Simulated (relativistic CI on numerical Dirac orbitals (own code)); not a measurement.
**Forbidden transitions in Fr LXXXIII**

These numbers are calculated, not measured: Dirac-Coulomb-Breit CI, KLI orbitals optimised for each configuration, QED by a radiative potential, unscaled Slater integrals (own radial code, finite nucleus).

Configurations in the expansion (outside the closed core 1s2): 2s2.2p, 2s.2p2, 2p3, 2s2.3s, 2p2.3s, 2s2.3p, 2p2.3p, 2p2.3d, 2s2.3d, 2s.2p.3s, 2s.2p.3p, 2s.2p.3d, 2s2.4s, 2s2.4p, 2s2.4d, 2s2.4f. Levels of other configurations are missing.

```csv
λ vac (nm),Lower,Upper,Type,A (s⁻¹),E lower (eV),E upper (eV)
0.05727,2s2.2p 2P°_1/2 [1],2s2.4f 2F°_5/2 [109],E2,1.48e+13,0.0,21649.5
0.05764,2s2.2p 2P°_1/2 [1],2s2.4p 2P°_3/2 [106],E2,2.53e+12,0.0,21509.4
0.06674,2s2.2p 2P°_3/2 [3],2s2.4f 2F°_7/2 [110],E2,1.80e+13,3118.7,21695.8
0.07131,2s2.2p 2P°_3/2 [3],2s.2p.3d 2F°_7/2 [85],E2,2.25e+13,3118.7,20506.3
0.07131,2s.2p2 4P_5/2 [9],2p2.3d 2F_7/2 [128],E2,2.05e+13,6515.9,23903.3
0.07131,2s.2p2 4P_5/2 [9],2p2.3d 4F_9/2 [127],E2,3.26e+13,6515.9,23903.2
0.07139,2s.2p2 4P_3/2 [4],2p2.3d 4D_7/2 [96],E2,2.93e+13,3378.9,20745.9
0.07150,2s.2p2 2D_5/2 [5],2p2.3d 2G_9/2 [97],E2,3.24e+13,3422.3,20763.5
0.07188,2s.2p2 2P_3/2 [11],2p2.3d 2F_7/2 [128],E2,1.21e+13,6655.0,23903.3
0.07229,2s.2p2 4P_3/2 [4],2p2.3d 4D_1/2 [90],E2,2.81e+13,3378.9,20530.8
0.07233,2s.2p2 4P_3/2 [4],2p2.3d 4F_5/2 [86],E2,1.31e+13,3378.9,20521.1
0.07244,2s.2p2 2D_5/2 [5],2p2.3d 2G_7/2 [92],E2,1.29e+13,3422.3,20538.0
0.07262,2s.2p2 4P_1/2 [2],2p2.3d 2D_3/2 [42],E2,3.10e+13,366.6,17438.6
0.07270,2s2.2p 2P°_1/2 [1],2s.2p.3d 4F°_5/2 [34],E2,2.17e+13,0.0,17053.4
0.07285,2s.2p2 2D_3/2 [7],2p2.3d 2G_7/2 [92],E2,1.55e+13,3518.8,20538.0
0.07292,2s.2p2 2P_1/2 [6],2p2.3d 4F_5/2 [86],E2,9.61e+12,3518.0,20521.1
0.07315,2s.2p2 2D_5/2 [5],2s.2p.3d 4F°_9/2 [74],M2,1.61e+11,3422.3,20372.4
0.07416,2s2.2p 2P°_1/2 [1],2s2.3p 2P°_3/2 [26],E2,5.37e+12,0.0,16717.5
0.07418,2s.2p2 2D_3/2 [7],2s.2p.3p 2S_1/2 [70],E2,4.98e+12,3518.8,20231.8
0.07425,2s.2p2 4P_3/2 [4],2s.2p.3p 4D_7/2 [60],E2,3.47e+12,3378.9,20077.5
0.07444,2s.2p2 2D_5/2 [5],2s.2p.3p 4D_7/2 [60],E2,2.08e+12,3422.3,20077.5
0.08948,2s.2p2 4P_5/2 [9],2s.2p.3d 4F°_9/2 [74],M2,3.19e+11,6515.9,20372.4
0.09117,2s2.2p 2P°_3/2 [3],2s2.3p 2P°_3/2 [26],E2,4.16e+12,3118.7,16717.5
0.09132,2s.2p2 2P_3/2 [11],2s.2p.3p 2S_1/2 [70],E2,5.17e+12,6655.0,20231.8
0.09142,2s.2p2 4P_5/2 [9],2s.2p.3p 4D_7/2 [60],E2,2.91e+12,6515.9,20077.5
0.09779,2s2.2p 2P°_3/2 [3],2s2.3p 2P°_1/2 [17],E2,8.04e+12,3118.7,15796.7
0.36228,2s2.2p 2P°_1/2 [1],2s.2p2 2D_5/2 [5],M2,3.05e+08,0.0,3422.3
0.39755,2s2.2p 2P°_1/2 [1],2s2.2p 2P°_3/2 [3],M1,1.30e+11,0.0,3118.7
0.40279,2s.2p.3d 2F°_7/2 [38],2s.2p.3d 4F°_9/2 [74],M1,1.32e+11,17294.2,20372.4
0.40574,2s.2p2 4P_1/2 [2],2s.2p2 2D_5/2 [5],E2,1.80e+09,366.6,3422.3
0.41158,2s.2p2 4P_1/2 [2],2s.2p2 4P_3/2 [4],M1,1.45e+11,366.6,3378.9
```

Terms are leading LS components. Brackets give the number of a level in order of energy, since labels repeat. The list gives strong lines, with weight on those to low levels. Levels whose partners in the same complex of configurations lie outside the list can be far off, and so can their lines. Rates are taken at the computed energies, electric ones in the length gauge.

At this charge energies of transitions that change n are usually good to better than 1 %, and those within a shell (Δn = 0) to a few per cent.

LS names give the leading component of a level, which can be under half, so a name can repeat, a term be missing and a line seem to break the LS rules.

The calculation behind this took 0.52 s of wall time on one thread (processor not recorded).
